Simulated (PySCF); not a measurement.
Compound: CrF3 (quartet state).
Structure used (PBE0-D3(BJ)/def2-SVP), in Å, numbered top down from 1:
```xyz
4
CrF3 angstrom
Cr     0.0200   -0.0229   -0.0070
F      1.7259   -0.0251   -0.0024
F     -0.8280    1.4578   -0.0218
F     -0.8346   -1.5002    0.0008
```

The species is `[F][Cr]([F])[F]` [quartet].

Computed, not measured: UKS PBE0, IGLO-III on F, def2-TZVP with uncontracted s and p shells and three added tight s functions on Cr, non-relativistic, mean-field spin-orbit, GIAO (PySCF 2.14.0). Spin–spin part from the singly occupied natural orbitals, spin–orbit part to second order with van Wüllen's prefactor; DFT values of D for metal centres are rough and can miss the sign. Geometry: PBE0-D3(BJ)/def2-SVP; no solvent, vibrations or thermal averaging. The SCF solution wasn't tested for stability.

Task: What zero-field splitting does the calculation give?

Result: D = -0.694 cm⁻¹ and E = -0.002 cm⁻¹, with E given the sign of D (E/D = 0.00; 0 is axial, 1/3 the rhombic limit). Point group D3h requires E = 0; what is left comes from small departures from that symmetry in geometry, grid or density. Diagonalised alone, the spin–spin tensor gives D = -0.142, E = 0.000 and the spin–orbit tensor D = -0.552, E = -0.002 cm⁻¹; in size the spin–orbit D is 3.9 times the other. The largest Mulliken spin population is on Cr1 (+3.03).

Task: Express D in other units.

Result: D = -20.81 GHz = -747.1 mT (with g_iso = 1.9900) = -0.999 K = -86.1 μeV.

Task: How are the Ms levels ordered at zero field if E is neglected?

Result: E(Ms) = D[Ms² − S(S+1)/3], so Ms = ±1/2 at +0.694, Ms = ±3/2 at -0.694 cm⁻¹; the largest |Ms| lies lowest because D is negative. The number of unpaired electrons is odd, so each pair stays degenerate at zero field (Kramers) whatever E is.

Task: In the same approximation, how are the levels filled at 4.2 K?

Result: kT = 2.92 cm⁻¹; counting both members of each ± pair, |Ms| = 1/2 holds 38.3 %, |Ms| = 3/2 holds 61.7 %.

Natural occupations around the open shell: 1.995, 1.000, 1.000, 1.000, 0.005. The unrestricted determinant has ⟨S²⟩ = 3.7721 (exact 3.7500), so spin contamination is small.

Hardware: Arm Neoverse V2, one thread, on a shared host. Cost: 73 s (grids of density and orbitals included), 0.79 GiB resident at most.
